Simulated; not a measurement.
Reactions of `[SiH3]SCS`.

Computed with an electronic-structure code on PBE0-D4/def2-TZVP structures; ΔE is electronic, products minus reactants. CBS: MP2 limit from def2 TZ/QZ plus the TZ coupled-cluster correction, frozen cores. This one scheme is used for every species. Functionals use def2-TZVPP. Each species was taken in one conformer, which may not be the lowest.

```csv
reaction,PBE-D4 (kcal/mol),PBE0-D4 (kcal/mol)
`[SiH3]SCS` + `BC1=CCO1` → `[SiH3]C1=CCO1` + `BSCS`,-3.8,-3.3
`[SiH3]SCS` + `C=C=N` → `C=C=NCS` + `[SiH3]S`,3.0,2.7
`[SiH3]SCS` + CH₃OH → `COCS[SiH3]` + H₂S,1.8,2.1
`[SiH3]SCS` + `BO` → `OBCS[SiH3]` + H₂S,-13.2,-14.0
```

(1) Give the CCSD(T)/CBS values in the same order. (Best estimate.)

Largest T1 diagnostic: 0.015, for `C=C=N`.

## Answers

(1) The program gave: -3.7, 2.6, 2.5, -14.0 kcal/mol.

Wall times of runs on species here: CCSD(T)/def2-TZVPP single point (12 runs), 0.3 s to 7.9 min each. They ran on 2 to 4 threads of various AMD EPYC, Arm Neoverse and Intel Xeon processors (where recorded). Some shared hosts; development build.
